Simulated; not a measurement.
Reactions of `[SiH3]S[SiH2]Cl`.

Computed with an electronic-structure code on PBE0-D4/def2-TZVP structures; ΔE is electronic, products minus reactants. CCSD(T)/CBS is the MP2 limit (def2-TZVPP, def2-QZVPP) plus CCSD(T) − MP2 in def2-TZVPP, frozen cores. This one scheme is used for every species. Functionals use def2-TZVPP. Elements past krypton have def2 core potentials. For Ge, I outer-core shells are correlated without core-valence functions, which leaves a few kJ/mol of doubt a bond. Scalar relativity is left out up to krypton. Each species was taken in one conformer, which may not be the lowest. Close contacts that the SMILES don't draw, and that count in the energies: H···Al 1.98 Å in `[CH3][AlH][SiH2]S[SiH3]`.

```
                                                                              reaction  PBE0-D4 (kJ/mol)
`[SiH3]S[SiH2]Cl` + `C[O][Ge]([F])([F])[F]` → `CO[SiH2]S[SiH2]Cl` + `[F][GeH]([F])[F]`               -65
                   `[SiH3]S[SiH2]Cl` + `B[O][GeH3]` → `Cl[SiH2][O][GeH3]` + `BS[SiH3]`                 5
               `[SiH3]S[SiH2]Cl` + `CC(C)S[SiH3]` → `[SiH3]S[SiH2]S[SiH3]` + `CC(C)Cl`                22
                             `[SiH3]S[SiH2]Cl` + `N=C=O` → `O=C=N[SiH2]Cl` + `[SiH3]S`               -18
                   `[SiH3]S[SiH2]Cl` + `[CH3][AlH2]` → `[CH3][AlH][SiH2]S[SiH3]` + HCl                59
                       `[SiH3]S[SiH2]Cl` + `C=CCC#CC` → `CC#C[SiH2]Cl` + `C=CCS[SiH3]`                51
    `[SiH3]S[SiH2]Cl` + `[CH3][Al]([CH3])[OH]` → `C[SiH2]S[SiH2]Cl` + `[CH3][AlH][OH]`                -1
                           `[SiH3]S[SiH2]Cl` + `CC(F)I` → `FC(I)[SiH2]Cl` + `CS[SiH3]`               118
                       `[SiH3]S[SiH2]Cl` + `N=C(N)O` → `N/C(O)=N\[SiH3]` + `S[SiH2]Cl`                 0
                   `[SiH3]S[SiH2]Cl` + `C[SiH](O)S` → `C[SiH](S)O[SiH3]` + `S[SiH2]Cl`               -30
```

Question: Give the CCSD(T)/CBS values in the same order. (Best estimate.)

Answer: The calculation gave: -64, -1, 27, -25, 74, 45, 0, 116, -2, -40 kJ/mol.

Largest T1 diagnostic: 0.018, for `N=C=O`.

Wall-clock times of runs on species here (2 to 15 atoms): PBE0-D4/def2-TZVPP single point (30 runs), 0.2 to 24 s each on 2 to 4 threads, plus one NVIDIA H100 GPU for 3 of the runs; PBE0-D4/def2-TZVP vibrational analysis (20 runs), 1.5 s to 7.6 min each on 2 to 4 threads. They ran on various AMD EPYC, Arm Neoverse and Intel Xeon processors (where recorded). Some hosts and some GPUs were shared, so the times are rough. The program was a development build.
